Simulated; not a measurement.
Harmonic frequencies (cm⁻¹) at PBE0-D4/def2-TZVP from the program: 75, 110, 123, 152, 173, 202, 326, 338, 569, 590, 624, 665, 689, 716, 809, 865, 883, 913, 1056, 1148, 1182, 1265, 1284, 1380, 1450, 1454, 1466, 2167, 2563, 2646, 3003, 3052, 3087, 3136, 3144, 3847.

Each molecule was computed in one conformer, which needn't be the lowest.

Problem. Which molecule is it?
A. `B[SiH](C)CO`
B. `CBC[SiH2]O`
C. `CCBO[SiH3]`
D. `BC(C)O[SiH3]`

Solution. A.

Wall times of runs on species here: PBE0-D4/def2-TZVP vibrational analysis (4 runs), 2.5 to 4 min each. They ran on 4 threads of AMD EPYC 9B14 or virtual AMD Turin (where recorded). Some shared hosts; development build.
